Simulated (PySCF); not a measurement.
Predicted microwave data (PBE0-D3(BJ)/def2-SVP geometry optimisation, gas phase in PySCF 2.14.0) for one isomer of CH6N2Si2:

```
Rotational constants : A = 4340, B = 2035, C = 1493 MHz
Dipole components    : |μa| = 2.92 D, |μb| = 0.97 D, |μc| = 0.21 D
Inertial defect      : -26.33 u·Å²
κ                    : -0.62
```

Task: Which structure is it? (One computed conformer of each.)
A. `[N:1]#[C:2][Si@H:3]([NH2:4])[SiH3:5]` with C2–Si3–N4–H -77° and 66°
B. `[N:1]#[C:2][SiH2:3][NH:4][SiH3:5]` with C2–Si3–N4–Si5 88°
C. `[N:1]#[C:2][SiH2:3][SiH2:4][NH2:5]` with C2–Si3–Si4–N5 -39°, Si3–Si4–N5–H -169° and 47°

Result: C. It is N#C[SiH2][SiH2]N, an asymmetric top, point group C1. The candidates at the same level (rigid rotor, commonest isotopes):

| SMILES | A (MHz) | B (MHz) | C (MHz) | μa (D) | μb (D) | μc (D) | Δ (u·Å²) | point group | rotor |
| --- | --- | --- | --- | --- | --- | --- | --- | --- | --- |
| N#C[SiH2][SiH2]N | 4340 | 2035 | 1493 | 2.92 | 0.97 | 0.21 | -26.33 | C1 | asymmetric top |
| N#C[SiH2]N[SiH3] | 6349 | 1480 | 1288 | 2.92 | 2.13 | 0.66 | -28.58 | C1 | near-prolate asymmetric top |
| N#C[Si@H](N)[SiH3] | 3641 | 2069 | 1453 | 2.45 | 2.61 | 0.27 | -35.28 | C1 | asymmetric top |

`N#C[Si@H](N)[SiH3]` has A 16 % too low; `N#C[SiH2]N[SiH3]` has A 46 % too high. No structure here is proved a minimum.

Run times: 3 timed runs behind this (PBE0-D3(BJ)/def2-SVP geometry optimisation; inputs of 11 atoms) needed 20 to 67 s of wall time each, on one thread of Arm Neoverse V1 or Intel Xeon 6975P-C (where recorded). Some hosts were shared with other jobs.
